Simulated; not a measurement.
CH2BNS⁺, that is BH2(NCS) with one electron fewer. Charge 1, multiplicity 2. Geometry B3LYP-D4/def2-TZVP, that of the neutral singlet; atoms count from 1.

Cartesian coordinates in Å:
```
B -0.985 0.013 -0.626
H -1.602 -0.998 -0.747
H -1.339 1.036 -1.121
N 0.197 -0.002 0.126
C 1.203 -0.016 0.764
S 2.527 -0.034 1.604
```

Estimate the Mulliken populations from the PBE0/def2-TZVP orbitals of the program.


| atom | charge (e) | spin (α − β) |
| --- | --- | --- |
| B1 | -0.01 | -0.02 |
| H2 | 0.15 | 0.07 |
| H3 | 0.15 | 0.07 |
| N4 | 0.16 | 0.34 |
| C5 | 0.20 | -0.19 |
| S6 | 0.35 | 0.73 |
Mulliken values and Mayer orders depend strongly on the basis.

Where does the spin sit?

Summed by element: B -0.02, H 0.14, N 0.34, C -0.19, S 0.73, of 1 unpaired in all. Largest on single atoms: S6 0.73, N4 0.34, C5 -0.19.

And the Mayer bond orders between bonded heavy atoms (over 0.3)?

B1–N4 1.23 (1.40 Å); N4–C5 2.13 (1.19 Å); C5–S6 1.86 (1.57 Å).
